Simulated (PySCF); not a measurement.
Bonds (- single, = double, # triple, : aromatic): N1#C2, C2-C3, C3=C4, C4-C5, C5:C6, C6:C7, C7:C8, C8:C9, C9:C10, C10-Si11, Si11-C3, C10:C5. C4 carries H12; C6 carries H13; C7 carries H14; C8 carries H15; C9 carries H16; Si11 carries H17, H18.

PySCF 2.14 calculation with PBE0-D3(BJ)/def2-SVP structure and shielding tensors at KT2/pcSseg-2 (GIAO); non-relativistic Hamiltonian, gas phase, a single conformation, fast rotation and ring inversion assumed for equivalent nuclei.

Chemical shifts δ = σref − σ; $^{13}$C and $^{1}$H and $^{29}$Si against TMS; NH3 for $^{15}$N, all at this level.

```json
{"atoms": "H14", "nucleus": "$^{1}$H", "count": "1", "δ (ppm)": "?"}
{"atoms": "C7", "nucleus": "$^{13}$C", "count": "1", "δ (ppm)": "129.8"}
{"atoms": "C3", "nucleus": "$^{13}$C", "count": "1", "δ (ppm)": "108.4"}
{"atoms": "H17/H18", "nucleus": "$^{1}$H", "count": "2", "δ (ppm)": "?"}
{"atoms": "Si11", "nucleus": "$^{29}$Si", "count": "1", "δ (ppm)": "?"}
{"atoms": "N1", "nucleus": "$^{15}$N", "count": "1", "δ (ppm)": "?"}
{"atoms": "H13", "nucleus": "$^{1}$H", "count": "1", "δ (ppm)": "7.35"}
{"atoms": "C10", "nucleus": "$^{13}$C", "count": "1", "δ (ppm)": "131.4"}
{"atoms": "H15", "nucleus": "$^{1}$H", "count": "1", "δ (ppm)": "7.31"}
{"atoms": "C5", "nucleus": "$^{13}$C", "count": "1", "δ (ppm)": "148.7"}
{"atoms": "C8", "nucleus": "$^{13}$C", "count": "1", "δ (ppm)": "129.1"}
{"atoms": "H12", "nucleus": "$^{1}$H", "count": "1", "δ (ppm)": "7.86"}
{"atoms": "C4", "nucleus": "$^{13}$C", "count": "1", "δ (ppm)": "163.3"}
{"atoms": "C9", "nucleus": "$^{13}$C", "count": "1", "δ (ppm)": "132.9"}
{"atoms": "C2", "nucleus": "$^{13}$C", "count": "1", "δ (ppm)": "116.4"}
{"atoms": "C6", "nucleus": "$^{13}$C", "count": "1", "δ (ppm)": "?"}
{"atoms": "H16", "nucleus": "$^{1}$H", "count": "1", "δ (ppm)": "7.61"}
```

Problem. Fill in the missing shifts.

Solution. 
- C6: 125.9 ppm, aromatic CH
- H14: 7.38 ppm, hydrogen on an aromatic CH; it sits in the deshielding region of the aromatic ring current
- H17/H18: 5.04 ppm, hydrogen on a silicon bonded to 2 C, in a 5-membered ring
- N1: 307.9 ppm, nitrile nitrogen
- Si11: -38.4 ppm, silicon bonded to 2 C, 2 H, in a 5-membered ring

Shifts are as computed. Against solution values, carbons near 30 ppm lie about +3 ppm off and those near 130 ppm about -1 ppm. Of 1313 compounds with measured shifts, 239 miss one by over three times the rms of a fit or turn the order of signals round; such compounds aren't used in these exercises. Experimental scales use liquid or dissolved standards, which lie at an offset from isolated NH3 (liquid NH3: subtract about 20 ppm). Unscaled 15N shifts of sp2 nitrogen come out 20 to 40 ppm too high even then.

The KT2/pcSseg-2 NMR shielding run behind this (18 atoms in its input) took 2.9 min on one thread of Arm Neoverse V2, with a peak memory of 1.4 GiB. The host was shared, so the time is rough.
